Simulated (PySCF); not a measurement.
Someone meant to run CCSD/aug-cc-pVDZ (PySCF) on BCl, triplet, geometry from GFN2-xTB (the spin is typed, not shown lowest).

The PySCF input:
```python
from pyscf import gto, scf, cc

mol = gto.Mole()
mol.atom = '''
    B    -0.00000000   -0.00000000   -1.29965053
    Cl    0.00000000    0.00000000    0.38225016
'''
mol.basis = 'aug-cc-pvdz'
mol.spin = 3
mol.verbose = 5
mol.build()

mf = scf.UHF(mol)
mf.kernel()

mycc = cc.CCSD(mf)
mycc.kernel()
print('E(CCSD) = %.10f' % mycc.e_tot)
```

It wrote (shortened):

```
Traceback (most recent call last):
  File "input.py", line 11, in <module>
  File "site-packages/pyscf/gto/mole.py", line 2604, in build
  File "site-packages/pyscf/gto/mole.py", line 2392, in nelec
RuntimeError: Electron number 22 and spin 3 are not consistent
Note mol.spin = 2S = Nalpha - Nbeta, not 2S+1
```

**Question.** What went wrong, and how is it mended?

**Answer.** spin was given the multiplicity 2S+1, but PySCF reads 2S. The program stops before any SCF cycle: `RuntimeError: Electron number 22 and spin 3 are not consistent`. Mend: spin=2.
```diff
 mol.basis = 'aug-cc-pvdz'
-mol.spin = 3
+mol.spin = 2
 mol.build()
```
The mended run converges to -484.29006 Eh.
